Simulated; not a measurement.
Results of a calculation; reference values are marked as such.
The nuclear charge of neutral neptunium is varied continuously with 93 electrons held in [Rn] 5f4 6d1 7s2. Level of theory: scalar-relativistic Kohn-Sham, PBE, spin-polarised, spherical densities, point nucleus; open shells are filled with parallel spins first (spin-orbit coupling, left out, can overturn this in heavy ions) (a radial shooting solver on a logarithmic mesh with Libxc functionals). By the Hellmann-Feynman theorem dE/dZ = E(electron-nucleus)/Z, the electronic potential at the nucleus. The scalar-relativistic energy here is not variational (the density holds large components alone), so the two differ by a part that grows with Z.

\begin{tabular}{lrrrrr}
Z & E (hartree) & E(electron-nucleus)/Z (hartree) & HOMO & e(HOMO) (eV) & <r> HOMO (bohr) \\ \hline
92.8 & -28608.5663 & -782.179 & 6d & -1.393 & 3.340 \\
92.9 & -28687.9187 & -783.624 & 6d & -2.005 & 3.235 \\
93 & -28767.4206 & -785.071 & 6d & -2.648 & 3.145 \\
93.1 & -28847.0723 & -786.518 & 6d & -3.319 & 3.065 \\
93.2 & -28926.8738 & -787.966 & 6d & -4.018 & 2.994 \\
93.3 & -29006.8252 & -789.416 & 6d & -4.741 & 2.930 \\
93.4 & -29086.9268 & -790.867 & 6d & -5.487 & 2.871 \\
93.5 & -29167.1787 & -792.319 & 6d & -6.257 & 2.817 \\
93.6 & -29247.5811 & -793.773 & 6d & -7.047 & 2.768 \\
93.7 & -29328.1341 & -795.229 & 6d & -7.859 & 2.721 \\
93.8 & -29408.8379 & -796.686 & 6d & -8.690 & 2.678 \\
93.9 & -29489.6928 & -798.145 & 6d & -9.540 & 2.637 \\
94 & -29570.6989 & -799.605 & 7s & -10.393 & 3.524 \\
\end{tabular}

The central difference of E at Z = 93 is -795.768 hartree, to compare with the third column; the second derivative is -15 hartree.

Timing: 13 timed runs behind this needed 0.38 to 0.42 s of wall time each (median 0.4 s), on one thread (processor not recorded).
